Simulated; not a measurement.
Mulliken charges of CH₆BNS (`BNCS`) from B3LYP/def2-TZVPP (PBE0-D4/def2-TZVP geometry).

```
atom   x (Å)   y (Å)   z (Å)  charge (e)
  B1  -1.433   0.937   0.093      -0.131
  N2  -0.123   0.528   0.293      -0.123
  C3   0.389  -0.797   0.096      -0.063
  S4   1.560  -0.977  -1.287      -0.167
  H5  -2.240   0.125  -0.261       0.004
  H6  -1.717   2.082   0.289       0.012
  H7   0.576   1.201   0.569       0.140
  H8  -0.444  -1.456  -0.146       0.113
  H9   0.873  -1.179   0.997       0.125
 H10   2.642  -0.516  -0.641       0.088
```

Task: By hand: the dipole of these point charges (1 e Å = 4.8032 D).

Result: Σ q r = (0.260, -0.138, 0.294) e Å, of length 0.416 e Å = 2.00 D.

Task: How does the dipole of the full density compare? (An estimate is asked.)

Result: Computed: (0.298, -0.015, 0.320) e Å, 2.10 D; the point charges give 0.95 times that, at 17° from its direction.

Point charges leave out the atoms' own dipoles, such as those of lone pairs, and Mulliken's split depends on the basis, so the close match here is no proof of good charges.

B3LYP here is the variant with VWN-RPA as its local correlation; programs differ in this.

Wall times of runs on this molecule (10 atoms): PBE0-D4/def2-TZVPP single point, 4.1 s; PBE0-D4/def2-TZVP relaxation, 46 s; PBE0-D4/def2-TZVP vibrational analysis, 2.9 min. They ran on 2 threads of Intel Xeon Platinum 8375C. The hosts were shared, and the program was a development build.
